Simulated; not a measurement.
Born–Oppenheimer molecular dynamics of ClH₃O₃Si (8 atoms, charge 0, multiplicity 1). It starts from a relaxed structure.

These are results of RKS BHLYP-D4/6-31G, not measurements.

```yaml
ensemble: NVT, Nosé–Hoover chain
time_step: 4 fs
steps_asked: 40
set_temperature: 300 K
thermostat: time constant 300 fs, chain length 1
seed: 681330
```

First frame:

```xyz
8
Properties=species:S:1:pos:R:3
Si -0.113 -0.171 0.076
Cl 0.181 0.247 2.164
O 1.341 -0.014 -0.712
H 2.063 -0.629 -0.820
O -1.213 0.913 -0.536
H -1.096 1.799 -0.871
O -0.686 -1.722 -0.082
H -1.571 -2.072 -0.013
```

Task: What does the run give?

Result: All steps were run.

```yaml
steps_done: 40
time_covered: 160 fs
mean_temperature_over_the_second_half: 326 K
spread_of_the_potential_energy_over_the_second_half: 20.4 meV per atom
mean_potential_energy_of_the_second_half_above_the_start: 3045.9 meV per atom
```

The conserved energy changed by up to 6200 meV per atom, so the integration failed: the time step of 4 fs is too long for the fastest motions that this run met, and the later frames carry no physical meaning.

Task: What happens to the structure?

Result: Parted: O3–H4 0.95 → 12.99 Å, O5–H6 0.95 → 28.36 Å, O7–H8 0.95 → 8.88 Å. It ends as ClO3Si + H + H + H. Pairs count as bonded within 1.25 times the sum of covalent radii (0.12 Å more for H–H). Another seed would give other details.

Task: How do temperature and energy run in time?

Result: 
```csv
time (fs),T (K),potential energy less start (eV),conserved less start (meV/atom)
0,300,0.000,0.00
4,3877,1.034,476.15
8,17731,14.765,3544.42
12,31625,25.053,6247.22
16,27927,26.028,6187.43
20,25245,26.092,6178.79
24,22117,26.250,6179.52
28,18797,26.465,6181.06
32,15738,26.542,6180.96
36,13087,26.476,6180.62
40,10866,26.300,6181.03
44,9104,25.980,6180.73
48,7615,25.623,6176.28
52,6211,25.475,6180.14
56,5343,25.050,6179.30
60,4773,24.451,6171.67
64,3765,24.375,6169.82
68,2552,24.726,6174.73
72,1868,24.814,6175.20
76,1619,24.608,6169.75
80,1194,24.643,6168.94
84,730,24.844,6173.70
88,718,24.685,6171.52
92,852,24.387,6167.83
96,706,24.338,6167.66
100,446,24.438,6169.77
104,378,24.400,6169.14
108,394,24.287,6166.67
112,259,24.327,6167.12
116,105,24.422,6168.70
120,109,24.392,6168.02
124,167,24.308,6166.88
128,154,24.285,6166.88
132,111,24.295,6167.42
136,115,24.267,6167.22
140,134,24.219,6166.45
144,97,24.224,6166.45
148,41,24.259,6167.07
152,39,24.250,6166.85
156,57,24.223,6166.40
160,48,24.220,6166.51
```

Time of the run: 3.5 min on 1 thread of Arm Neoverse V2, on a shared host, peak memory 0.14 GiB.
